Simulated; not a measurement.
Reactions of `COB(C)[SeH]`.

Isolated molecules relaxed with PBE0-D4/def2-TZVP; ΔE leaves out vibrations. CCSD(T)/CBS adds triple-zeta CCSD(T) − MP2 to the extrapolated MP2 energy (def2 sets, frozen cores). DFT in def2-TZVPP. For Se outer-core shells are correlated without core-valence functions, which leaves a few kJ/mol of doubt a bond. Scalar relativity is left out up to krypton. Each species was taken in one conformer, which may not be the lowest.

| reaction | MP2/CBS(def2) (kJ/mol) | B2PLYP (kJ/mol) | CCSD(T)/CBS(def2) (kJ/mol) |
| --- | --- | --- | --- |
| `COB(C)[SeH]` + `CC(=N)[SeH]` → `CB([SeH])[SeH]` + `COC(C)=N` | 29 | 31 | 29 |
| `COB(C)[SeH]` + `C=C(Cl)OC` → `COB(C)OC` + `C=C(Cl)[SeH]` | -67 | -68 | -67 |
| `COB(C)[SeH]` + `C=CCN` → `C=CC(N)[SeH]` + `CBOC` | 97 | 93 | 97 |
| `COB(C)[SeH]` + `CS[SiH3]` → `CS[SiH2][SeH]` + `CBOC` | 0 | -1 | 1 |
| `COB(C)[SeH]` + `O[SiH](F)[SiH3]` → `CO[SiH](F)[SiH3]` + `CB(O)[SeH]` | 11 | 6 | 9 |
| `COB(C)[SeH]` + `C#CC=C` → `C=CC#C[SeH]` + `CBOC` | 111 | 97 | 111 |

Largest T1 diagnostic: 0.013, for `COC(C)=N`.

Wall-clock times of runs on species here: CCSD(T)/def2-TZVPP single point (17 runs), 2.4 s to 4.9 min each. They ran on 2 to 4 threads of various AMD EPYC, Arm Neoverse and Intel Xeon processors (where recorded), plus one NVIDIA H100 GPU for 2 of the runs. Some shared hosts and GPUs; development build.
